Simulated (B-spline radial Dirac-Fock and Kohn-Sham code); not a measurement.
# Form factor and incoherent scattering function of Lr⁴⁸⁺

System: lawrencium as Lr⁴⁸⁺, 1s2 2s2 2p6 3s2 3p6 3d10 4s2 4p6 4d10 4f9.

Method: Dirac-Fock densities. Computed with a radial B-spline solver. f₀ is the Fourier transform of the spherical electron density, S the Waller-Hartree incoherent function, and s = sin θ/λ.

```
s (Å⁻¹)      f₀       S
      0  55.000   0.000
   0.05  54.951   0.035
    0.1  54.804   0.141
   0.15  54.561   0.316
    0.2  54.223   0.559
   0.25  53.793   0.866
    0.3  53.274   1.235
   0.35  52.670   1.662
    0.4  51.986   2.143
   0.45  51.226   2.673
    0.5  50.396   3.248
    0.6  48.550   4.509
    0.7  46.499   5.886
    0.8  44.294   7.339
    0.9  41.989   8.831
      1  39.636  10.333
    1.1  37.282  11.819
    1.2  34.971  13.271
    1.4  30.612  16.032
    1.6  26.766  18.575
    1.8  23.532  20.914
      2  20.913  23.080
    2.5  16.578  27.901
      3  14.133  31.972
    3.5  12.361  35.293
      4  10.758  37.936
      5   7.991  41.794
      6   6.190  44.532
```

f₀ starts at the number of electrons, 55, and has fallen to half at s ≈ 1.56 Å⁻¹. The sum of ⟨r²⟩ over the electrons is 2.663 bohr².
